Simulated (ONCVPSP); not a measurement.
**Logarithmic derivatives: Re, ONCV**

* Element: rhenium
* Generator: ONCVPSP 4.0.1
* Type: optimised norm-conserving Vanderbilt (ONCV)
* Functional: PBEsol
* Relativity: fully relativistic
* Frozen core: [Kr] 4d10
* Valence charge: 29
* Reference configuration: 4f13 5s2 5p6 5d6 6s2
* Partial waves: 5s+6s: rc 1.75 bohr, ncon 5, nbas 9, qcut 6.6 1/bohr, 2 projectors; 5p: rc 1.65 bohr, ncon 4, nbas 8, qcut 9 1/bohr, 3 projectors, debl 0.6 Ha; 5d: rc 1.45 bohr, ncon 4, nbas 9, qcut 9.6 1/bohr, 2 projectors, debl 1.3 Ha; 4f: rc 0.90 bohr, ncon 4, nbas 9, qcut 20 1/bohr, 1 projector
* Local potential: polynomial inside 0.60 bohr (lpopt 5, dvloc0 -1 Ha)
* Core correction: Teter function fitted to the true core (icmod 2), fcfact 0.65

Open shells are filled in proportion to 2j + 1.

In the p channel the program set the typed energies aside and used -1.716, 0.250, 0.850 Ha (j = l + 1/2; the other j can differ).

The phase is arctan(r·R′/R) of the radial function R(r), unwrapped; energies in Ha, scanned from -5 to 5 Ha. A pole is an energy at which the radial function vanishes at the test radius. The pseudo phase is shifted by a multiple of π to meet the all-electron one at the reference energy, and phase errors are pseudo minus all-electron; the curves can meet again beyond the range given. Levels narrower than the energy grid can be missing from the lists of poles. Where the grid stepped over a known ghost or core level, its pole and its step of π were put in at the level’s energy.

For each channel, where are the poles, and over which energies does the pseudopotential scatter like the atom?

```tsv
channel	radius (bohr)	reference energy (Ha)	poles, all-electron	poles, pseudo	unbroken range about the reference energy with phases within 0.05 rad	phase error 1 Ha above the reference energy (rad)
s	1.77	-0.22	-3.00	-3.00	the whole range	-0.001
p3/2	1.68	-1.72	-0.85	-0.85	the whole range	+0.000
p1/2	1.68	-2.14	-1.52	-2.69, -1.52	above -2.7	+0.000
d5/2	1.47	-0.22	2.91	2.89, 4.02	below 3.8	+0.000
d3/2	1.47	-0.26	2.70	2.69, 4.84	below 4.4	+0.000
f7/2	0.91	-1.86	-0.47	-0.43	below 2.8	+0.004
f5/2	0.91	-1.95	-0.61	-0.57	below 2.7	+0.004
```

Note: ghosts flagged at negative energy: s at -795.8 eV, p3/2 at -188.1 eV, p1/2 at -73.2 eV; GHOST(+) flagged for d5/2 at 106.8 eV, d3/2 at 133.7 eV, s at 205.5 eV. A true bound ghost makes a file unfit for plane-wave use.

Phases in the d3/2 channel:

```json
{"E (Ha)": "-4.96", "all-electron": "1.252", "pseudo": "1.251"}
{"E (Ha)": "-4.72", "all-electron": "1.239", "pseudo": "1.238"}
{"E (Ha)": "-4.48", "all-electron": "1.223", "pseudo": "1.222"}
{"E (Ha)": "-4.24", "all-electron": "1.206", "pseudo": "1.205"}
{"E (Ha)": "-4.00", "all-electron": "1.186", "pseudo": "1.185"}
{"E (Ha)": "-3.76", "all-electron": "1.163", "pseudo": "1.163"}
{"E (Ha)": "-3.52", "all-electron": "1.137", "pseudo": "1.136"}
{"E (Ha)": "-3.28", "all-electron": "1.105", "pseudo": "1.105"}
{"E (Ha)": "-3.04", "all-electron": "1.068", "pseudo": "1.067"}
{"E (Ha)": "-2.80", "all-electron": "1.022", "pseudo": "1.021"}
{"E (Ha)": "-2.56", "all-electron": "0.965", "pseudo": "0.964"}
{"E (Ha)": "-2.32", "all-electron": "0.892", "pseudo": "0.892"}
{"E (Ha)": "-2.08", "all-electron": "0.798", "pseudo": "0.797"}
{"E (Ha)": "-1.84", "all-electron": "0.673", "pseudo": "0.672"}
{"E (Ha)": "-1.60", "all-electron": "0.504", "pseudo": "0.503"}
{"E (Ha)": "-1.36", "all-electron": "0.279", "pseudo": "0.279"}
{"E (Ha)": "-1.12", "all-electron": "0.000", "pseudo": "-0.000"}
{"E (Ha)": "-0.88", "all-electron": "-0.304", "pseudo": "-0.304"}
{"E (Ha)": "-0.64", "all-electron": "-0.583", "pseudo": "-0.583"}
{"E (Ha)": "-0.40", "all-electron": "-0.807", "pseudo": "-0.807"}
{"E (Ha)": "-0.16", "all-electron": "-0.976", "pseudo": "-0.976"}
{"E (Ha)": "0.08", "all-electron": "-1.102", "pseudo": "-1.102"}
{"E (Ha)": "0.32", "all-electron": "-1.197", "pseudo": "-1.197"}
{"E (Ha)": "0.56", "all-electron": "-1.271", "pseudo": "-1.271"}
{"E (Ha)": "0.80", "all-electron": "-1.329", "pseudo": "-1.329"}
{"E (Ha)": "1.04", "all-electron": "-1.377", "pseudo": "-1.377"}
{"E (Ha)": "1.28", "all-electron": "-1.417", "pseudo": "-1.417"}
{"E (Ha)": "1.52", "all-electron": "-1.451", "pseudo": "-1.451"}
{"E (Ha)": "1.76", "all-electron": "-1.481", "pseudo": "-1.481"}
{"E (Ha)": "2.00", "all-electron": "-1.507", "pseudo": "-1.507"}
{"E (Ha)": "2.24", "all-electron": "-1.530", "pseudo": "-1.531"}
{"E (Ha)": "2.48", "all-electron": "-1.552", "pseudo": "-1.552"}
{"E (Ha)": "2.72", "all-electron": "-1.572", "pseudo": "-1.573"}
{"E (Ha)": "2.96", "all-electron": "-1.591", "pseudo": "-1.593"}
{"E (Ha)": "3.20", "all-electron": "-1.610", "pseudo": "-1.611"}
{"E (Ha)": "3.44", "all-electron": "-1.628", "pseudo": "-1.631"}
{"E (Ha)": "3.68", "all-electron": "-1.646", "pseudo": "-1.650"}
{"E (Ha)": "3.92", "all-electron": "-1.664", "pseudo": "-1.672"}
{"E (Ha)": "4.16", "all-electron": "-1.682", "pseudo": "-1.698"}
{"E (Ha)": "4.40", "all-electron": "-1.702", "pseudo": "-1.738"}
{"E (Ha)": "4.64", "all-electron": "-1.722", "pseudo": "-1.909"}
{"E (Ha)": "4.88", "all-electron": "-1.744", "pseudo": "-4.756"}
```

Time and hardware: the ONCVPSP run behind this took 12 s (wall time) on one thread (processor not recorded).
